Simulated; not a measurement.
Born–Oppenheimer molecular dynamics of FH7SSi2 (11 atoms, charge 0, multiplicity 1). It starts at the highest image of a converged band, a first-order saddle point between two minima.

All numbers below come from an electronic-structure code, RKS r2SCANh-D4/6-31G*.

```json
{
 "ensemble": "NVE (velocity Verlet)",
 "time step": "0.5 fs",
 "steps asked": "200",
 "starting velocities drawn for": "100 K",
 "seed": "11100"
}
```

Frames 2.5 fs apart, positions in Å, forces in eV/Å.

Velocities at 45 fs (Å/ps):

```
Si -5.66 -2.86 4.36
F -4.29 2.73 -0.70
H 17.20 -9.39 5.26
H -5.01 18.24 -2.52
Si -0.74 2.06 2.56
H 47.27 1.98 -49.08
S 5.85 -1.90 -4.25
H 4.96 11.35 13.53
H 3.61 -5.21 -9.10
H 3.81 6.98 4.10
H 1.15 7.26 -6.58
```

```xyz
11
Properties=species:S:1:pos:R:3:forces:R:3 time_fs=45 energy_less_start_eV=-0.422 T=462
Si -0.742 -0.165 -0.555 -1.35 2.30 -0.52
F -0.211 -1.521 0.031 0.83 -2.97 0.96
H -0.417 0.952 -1.490 0.00 0.28 -0.08
H -2.063 -0.576 -1.102 -0.11 0.12 0.11
Si -0.270 0.807 1.479 -0.06 0.94 0.63
H 1.706 -1.965 -1.534 0.10 0.27 -0.12
S 1.258 -0.794 -2.045 1.05 -0.43 -0.66
H -0.687 0.037 2.685 -0.08 0.00 -0.08
H 1.217 0.931 1.602 0.08 -0.29 -0.21
H -0.650 2.241 1.635 -0.25 -0.01 0.07
H 2.120 -0.031 -1.330 -0.20 -0.20 -0.12
11
Properties=species:S:1:pos:R:3:forces:R:3 time_fs=47.5 energy_less_start_eV=-0.473 T=507
Si -0.757 -0.169 -0.545 -1.22 2.64 -0.44
F -0.220 -1.519 0.031 0.84 -3.12 0.94
H -0.374 0.936 -1.479 0.01 0.16 -0.04
H -2.079 -0.528 -1.105 -0.19 0.01 0.09
Si -0.272 0.813 1.486 -0.02 1.01 0.68
H 1.828 -1.956 -1.658 0.17 -0.01 0.07
S 1.274 -0.799 -2.057 0.81 -0.15 -0.94
H -0.677 0.065 2.716 -0.06 0.01 -0.16
H 1.227 0.909 1.573 -0.07 -0.26 -0.19
H -0.647 2.257 1.647 -0.17 -0.15 0.02
H 2.117 -0.019 -1.350 -0.09 -0.14 -0.03
11
Properties=species:S:1:pos:R:3:forces:R:3 time_fs=50 energy_less_start_eV=-0.569 T=590
Si -0.775 -0.168 -0.535 -0.95 2.44 -0.19
F -0.227 -1.526 0.034 0.61 -2.64 0.68
H -0.330 0.929 -1.470 -0.02 -0.06 0.05
H -2.107 -0.479 -1.102 -0.14 -0.05 0.10
Si -0.274 0.821 1.495 -0.02 0.92 0.56
H 1.958 -1.944 -1.778 0.01 0.17 0.06
S 1.291 -0.805 -2.070 0.67 -0.47 -1.11
H -0.670 0.094 2.737 -0.05 -0.04 -0.15
H 1.232 0.873 1.533 -0.17 -0.17 -0.14
H -0.655 2.264 1.660 -0.08 -0.15 -0.01
H 2.110 -0.014 -1.371 0.14 0.07 0.15
11
Properties=species:S:1:pos:R:3:forces:R:3 time_fs=52.5 energy_less_start_eV=-0.672 T=678
Si -0.796 -0.162 -0.526 -0.63 1.72 0.26
F -0.232 -1.542 0.038 0.21 -1.69 0.25
H -0.288 0.918 -1.459 -0.06 -0.23 0.08
H -2.142 -0.433 -1.093 0.01 -0.08 0.13
Si -0.276 0.832 1.504 -0.08 0.66 0.32
H 2.089 -1.921 -1.895 -0.29 0.47 0.03
S 1.309 -0.811 -2.085 0.91 -0.77 -1.08
H -0.667 0.120 2.750 -0.07 -0.13 -0.07
H 1.229 0.826 1.484 -0.15 -0.05 -0.06
H -0.667 2.263 1.673 0.00 0.00 -0.02
H 2.109 -0.006 -1.384 0.16 0.12 0.16
11
Properties=species:S:1:pos:R:3:forces:R:3 time_fs=55 energy_less_start_eV=-0.750 T=745
Si -0.817 -0.152 -0.517 -0.32 0.74 0.84
F -0.236 -1.564 0.044 -0.23 -0.60 -0.20
H -0.249 0.895 -1.443 -0.08 -0.26 0.01
H -2.177 -0.392 -1.077 0.12 -0.11 0.13
Si -0.278 0.843 1.515 -0.20 0.32 0.07
H 2.203 -1.873 -2.010 -0.39 0.43 0.06
S 1.330 -0.819 -2.102 1.22 -0.52 -0.90
H -0.668 0.138 2.758 -0.07 -0.18 0.01
H 1.216 0.776 1.433 -0.05 0.07 0.04
H -0.679 2.262 1.685 0.06 0.18 -0.02
H 2.117 0.008 -1.389 -0.06 -0.07 -0.04
11
Properties=species:S:1:pos:R:3:forces:R:3 time_fs=57.5 energy_less_start_eV=-0.791 T=780
Si -0.840 -0.141 -0.505 -0.01 -0.23 1.42
F -0.241 -1.587 0.049 -0.61 0.40 -0.57
H -0.215 0.857 -1.428 -0.06 -0.17 -0.13
H -2.205 -0.357 -1.053 0.10 -0.13 0.08
Si -0.281 0.856 1.526 -0.35 0.07 -0.06
H 2.296 -1.800 -2.121 -0.17 0.06 0.08
S 1.352 -0.827 -2.121 1.16 -0.05 -0.78
H -0.672 0.146 2.766 -0.04 -0.16 0.00
H 1.201 0.730 1.383 0.03 0.18 0.13
H -0.688 2.270 1.695 0.14 0.22 -0.02
H 2.122 0.018 -1.395 -0.20 -0.19 -0.16
11
Properties=species:S:1:pos:R:3:forces:R:3 time_fs=60 energy_less_start_eV=-0.802 T=790
Si -0.862 -0.130 -0.491 0.30 -1.00 1.83
F -0.248 -1.609 0.052 -0.89 1.19 -0.81
H -0.185 0.808 -1.419 -0.06 -0.08 -0.22
H -2.228 -0.330 -1.025 0.00 -0.15 0.01
Si -0.284 0.868 1.536 -0.43 -0.03 -0.09
H 2.378 -1.724 -2.228 0.10 -0.23 0.04
S 1.376 -0.836 -2.141 0.81 0.07 -0.81
H -0.679 0.145 2.774 0.01 -0.07 -0.08
H 1.187 0.695 1.342 0.05 0.25 0.21
H -0.689 2.291 1.703 0.22 0.09 -0.03
H 2.116 0.018 -1.409 -0.09 -0.04 -0.05
11
Properties=species:S:1:pos:R:3:forces:R:3 time_fs=62.5 energy_less_start_eV=-0.817 T=803
Si -0.883 -0.121 -0.472 0.57 -1.49 1.90
F -0.257 -1.628 0.053 -1.08 1.73 -0.93
H -0.159 0.755 -1.424 -0.13 -0.07 -0.19
H -2.250 -0.312 -0.995 -0.08 -0.14 -0.02
Si -0.288 0.881 1.546 -0.41 -0.03 -0.12
H 2.465 -1.659 -2.332 -0.03 -0.10 0.03
S 1.403 -0.845 -2.163 0.75 -0.31 -0.95
H -0.685 0.139 2.777 0.03 0.01 -0.12
H 1.175 0.675 1.312 0.01 0.29 0.28
H -0.677 2.317 1.710 0.25 -0.08 -0.03
H 2.106 0.015 -1.426 0.11 0.18 0.15
11
Properties=species:S:1:pos:R:3:forces:R:3 time_fs=65 energy_less_start_eV=-0.861 T=840
Si -0.904 -0.115 -0.450 0.72 -1.75 1.64
F -0.270 -1.641 0.051 -1.17 2.05 -0.94
H -0.141 0.696 -1.439 -0.27 -0.12 -0.04
H -2.277 -0.302 -0.967 -0.04 -0.10 0.01
Si -0.294 0.893 1.556 -0.28 -0.04 -0.19
H 2.548 -1.599 -2.434 -0.35 0.17 0.10
S 1.430 -0.854 -2.187 1.06 -0.53 -0.93
H -0.690 0.134 2.773 0.01 0.05 -0.07
H 1.165 0.672 1.300 0.01 0.28 0.31
H -0.650 2.338 1.716 0.20 -0.13 0.00
H 2.100 0.023 -1.435 0.11 0.12 0.11
11
Properties=species:S:1:pos:R:3:forces:R:3 time_fs=67.5 energy_less_start_eV=-0.941 T=909
Si -0.923 -0.113 -0.424 0.69 -1.89 1.22
F -0.287 -1.647 0.046 -1.18 2.14 -0.87
H -0.139 0.631 -1.456 -0.37 -0.11 0.10
H -2.306 -0.297 -0.938 0.07 -0.04 0.09
Si -0.299 0.906 1.566 -0.11 -0.07 -0.28
H 2.612 -1.530 -2.530 -0.38 0.21 0.15
S 1.460 -0.864 -2.212 1.20 -0.31 -0.68
H -0.694 0.131 2.766 -0.03 0.04 0.05
H 1.155 0.686 1.305 0.06 0.22 0.29
H -0.611 2.353 1.722 0.08 -0.03 0.03
H 2.101 0.036 -1.439 -0.03 -0.16 -0.11
11
Properties=species:S:1:pos:R:3:forces:R:3 time_fs=70 energy_less_start_eV=-1.053 T=1005
Si -0.940 -0.115 -0.396 0.55 -1.93 0.83
F -0.308 -1.647 0.038 -1.09 2.01 -0.72
H -0.158 0.560 -1.468 -0.33 0.01 0.11
H -2.331 -0.295 -0.903 0.10 0.00 0.17
Si -0.305 0.918 1.575 0.05 -0.10 -0.27
H 2.655 -1.451 -2.618 -0.03 0.04 0.07
S 1.491 -0.875 -2.239 0.84 -0.03 -0.43
H -0.700 0.130 2.761 -0.07 0.04 0.14
H 1.149 0.713 1.327 0.12 0.12 0.24
H -0.568 2.366 1.729 -0.07 0.10 0.06
H 2.101 0.040 -1.448 -0.06 -0.26 -0.21
11
Properties=species:S:1:pos:R:3:forces:R:3 time_fs=72.5 energy_less_start_eV=-1.173 T=1108
Si -0.956 -0.121 -0.365 0.35 -1.77 0.51
F -0.332 -1.640 0.028 -0.91 1.63 -0.50
H -0.196 0.489 -1.475 -0.17 0.17 -0.01
H -2.350 -0.293 -0.858 0.01 0.03 0.22
Si -0.311 0.930 1.583 0.21 -0.04 -0.12
H 2.696 -1.368 -2.701 0.26 -0.07 -0.04
S 1.524 -0.886 -2.266 0.33 -0.09 -0.41
H -0.710 0.133 2.765 -0.07 0.10 0.13
H 1.150 0.747 1.364 0.12 0.02 0.19
H -0.529 2.385 1.739 -0.20 0.09 0.06
H 2.098 0.031 -1.469 0.07 -0.06 -0.04
```

Of the whole run (100 fs, mean temperature of the second half 1098 K): The conserved energy stayed within 0.015 meV per atom of its start (net change 0.0064 meV per atom), so the integration is sound. The kinetic energy rose, since the run started high on the potential surface and went downhill. It ends in pieces (FH5Si2 + H2S), so much of that is their flight and rotation, not heat. A run of 0.1 ps of so small a system gives no equilibrium averages. The orbitals stay closed-shell, which can raise the energy where a bond breaks towards radicals; this wasn't checked here.

Run time: 13 min on 2 threads of Intel(R) Xeon(R) Platinum 8259CL CPU @ 2.50GHz (Skylake/Cascade Lake), on a shared host, peak memory 0.24 GiB.
